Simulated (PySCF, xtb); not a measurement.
Al2(mu-Me)2(Me)4 (C6H18Al2), SMILES [CH3][Al]([CH3])[CH3].[CH3][Al]([CH3])[CH3] (of the two monomers; the molecule is their bridged dimer), neutral, multiplicity 1.

Harmonic wavenumbers (cm⁻¹) from GFN2-xTB run with xtb at its own minimum, in rising order: 32, 43, 66, 69, 91, 94, 101, 102, 128, 132, 144, 145, 162, 176, 190, 240, 254, 269, 372, 413, 414, 415, 444, 449, 470, 472, 484, 519, 524, 533, 543, 585, 625, 631, 670, 708, 1300, 1302, 1324, 1327, 1333, 1334, 1413, 1416, 1434, 1437, 1464, 1469, 1470, 1471, 1473, 1473, 1477, 1478, 2831, 2834, 2851, 2852, 2886, 2887, 2911, 2912, 2915, 2916, 2919, 2920, 2929, 2930, 2932, 2933, 2941, 2942.

Task: What does PBE-D3(BJ)/def2-SVP (PySCF) give at its own minimum? (An estimate is asked for; the answer gives what the named calculation found.)

Result: 58, 92, 104, 109, 111, 115, 136, 138, 158, 159, 168, 175, 178, 178, 199, 310, 313, 356, 451, 484, 551, 552, 568, 571, 578, 581, 602, 603, 632, 672, 675, 694, 695, 702, 719, 762, 1166, 1166, 1167, 1173, 1211, 1214, 1367, 1368, 1371, 1372, 1375, 1377, 1379, 1379, 1383, 1387, 1392, 1394, 2945, 2945, 2955, 2956, 2958, 2958, 3003, 3005, 3044, 3044, 3050, 3050, 3052, 3054, 3055, 3055, 3069, 3070. Paired by order, the mean absolute difference is 86 cm⁻¹ and the zero-point energies are 127.7 and 131.6 kcal/mol.
